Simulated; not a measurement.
Reactions of `C[NH][GeH]([F])[O]C`.

Isolated molecules relaxed with PBE0-D4/def2-TZVP; ΔE leaves out vibrations. CBS: MP2 limit from def2 TZ/QZ plus the TZ coupled-cluster correction, frozen cores. This one scheme is used for every species, atoms too. DFT in def2-TZVPP. Open shells (•) are unrestricted, without spin–orbit coupling. Spin–orbit coupling would lower the free atoms: a little for C, F, O; clearly for Ge. For Ge outer-core shells are correlated without core-valence functions, so the limit isn't a true one: a few kJ/mol of doubt a bond, and 10 to 20 or more in all where bonds break to atoms. Scalar relativity is left out up to krypton. One conformer a species, not always the lowest.

```
                                                     reaction  CCSD(T)/CBS(def2) (kcal/mol)
        `C[NH][GeH]([F])[O]C` + H₂ → `C[NH][GeH2][F]` + CH₃OH                           6.4
     `C[NH][GeH]([F])[O]C` → 2 C• + F• + Ge• + 8 H• + N• + O•                        1223.0
  `C[NH][GeH]([F])[O]C` + HCl → `C[NH][GeH]([F])[Cl]` + CH₃OH                          -7.5
`C[NH][GeH]([F])[O]C` + CH₃OH → `C[O][GeH]([F])[O]C` + CH₃NH₂                             ?
   `C[NH][GeH]([F])[O]C` + HCl → `C[NH][GeH]([Cl])[O]C` + H–F                          -2.0
  `C[NH][GeH]([F])[O]C` + H₂O → `C[O][GeH]([OH])[F]` + CH₃NH₂                             ?
  `C[NH][GeH]([F])[O]C` + H₂S → `C[O][GeH]([F])[SH]` + CH₃NH₂                          -6.2
   `C[NH][GeH]([F])[O]C` + H–F → `C[NH][GeH]([F])[F]` + CH₃OH                          -5.9
               `C[NH][GeH]([F])[O]C` → `C[O][Ge][F]` + CH₃NH₂                          12.9
`C[NH][GeH]([F])[O]C` + CH₃SH → `C[O][GeH]([F])[S]C` + CH₃NH₂                             ?
```

Fill in the missing values. (Best estimate.)

The calculation gave: `C[NH][GeH]([F])[O]C` + CH₃OH → `C[O][GeH]([F])[O]C` + CH₃NH₂: -5.0 kcal/mol; `C[NH][GeH]([F])[O]C` + H₂O → `C[O][GeH]([OH])[F]` + CH₃NH₂: -4.5 kcal/mol; `C[NH][GeH]([F])[O]C` + CH₃SH → `C[O][GeH]([F])[S]C` + CH₃NH₂: -6.8 kcal/mol.

Largest T1 diagnostic: 0.015, for `C[O][Ge][F]`.

Wall times of runs on species here (2 to 14 atoms): PBE0-D4/def2-TZVPP single point (18 runs), 0.05 to 7 s each on 2 to 4 threads, plus one NVIDIA H100 GPU for 4 of the runs; PBE0-D4/def2-TZVP relaxation (18 runs), 0.15 s to 1.8 min each on 2 to 4 threads, plus one NVIDIA H100 GPU for 7 of the runs. They ran on various AMD EPYC, Arm Neoverse and Intel Xeon processors (where recorded). Some hosts and some GPUs were shared, so the times are rough. The program was a development build.
